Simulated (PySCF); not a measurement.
Working out the ionisation energy of At⁺

At⁺ [Xe] 4f14 5d10 6s2 6p4 (3P) → At²⁺ [Xe] 4f14 5d10 6s2 6p3 (4S). Computed with PySCF 2.14 in aug-cc-pVTZ-PP with one added diffuse shell each of d, f type with ECP60MDF (6s5p5d3f, 67 functions), with scalar relativity through the core potential. Frozen: 5s2 5p6 5d10. Energies in hartree (1 hartree = 27.21139 eV):

```csv
part,At⁺ (lower),At²⁺ (upper)
UHF,-261.030322,-260.418725
CCSD correlation,-0.089462,-0.062250
(T),-0.002199,-0.001328
```

**Question.** What does Hartree-Fock give?

**Answer.** (-260.418725) − (-261.030322) = 0.611597 hartree = 16.642 eV.

**Question.** What do CCSD and CCSD(T) give?

**Answer.** The CCSD correlation energies differ by 0.027212 hartree = 0.740 eV and the triples by 0.000871 hartree = 0.024 eV, so CCSD gives 17.382 eV and CCSD(T) 17.406 eV.

Reference: 17.88 ± 0.02 eV (semi-empirical (NIST evaluation); NIST Atomic Spectra Database, ionization energies), between the lowest levels; spin-orbit coupling is absent from the calculation.

What remains against the reference includes basis incompleteness, the frozen core and higher excitations.
